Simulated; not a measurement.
Values are calculated unless marked as measured or tabulated.
The francium anion Fr- inside a hard spherical wall (all orbitals vanish at R), configuration held at [Rn] 7s2 and not refilled when levels cross. Level of theory: scalar-relativistic Kohn-Sham, r2SCAN, spin-polarised, spherical densities, finite nucleus; meta-GGA in the generalised Kohn-Sham scheme; Fermi nuclear charge, rms radius 5.6951 fm (a radial shooting solver on a logarithmic mesh with Libxc functionals). Eigenvalues in eV for spin up, with the zero of energy where the potential of the charges vanishes at infinity; a dash marks a level that is unbound or too diffuse for the functional's potential to be trusted. A positive occupied level is held by the wall or, in an anion where self-interaction has pushed it up, behind a barrier. The pressure on the wall is -dE/dV.

R (bohr)	E (hartree)	kinetic (hartree)	e(5d)	e(6s)	e(6p)	e(7s)	e(7p, empty)	e(6d, empty)	pressure (GPa)
10	-24251.2888	27898.387	-53.656	-23.987	-7.446	2.092	4.089	4.582	0.438
8	-24251.2213	27898.607	-52.383	-22.729	-6.257	3.602	6.733	6.249	2.08
7	-24251.1407	27898.878	-51.370	-21.760	-5.368	5.147	9.354	7.620	5.35
6	-24250.9693	27899.496	-49.690	-20.235	-3.985	8.065	14.044	9.831	16.5
5	-24250.5354	27901.154	-46.335	-17.399	-1.335	14.449	23.517	14.055	65.7
2.5	-24234.5122	27955.304	-3.545	25.135	51.182	151.26	187.77	92.174	10700
2	-24208.6951	28037.412	32.422	79.938	120.66	307.56	362.26	182.86	51600

Time and hardware: 7 timed runs behind this needed 0.25 to 0.26 s of wall time each (median 0.26 s), on one thread (processor not recorded).
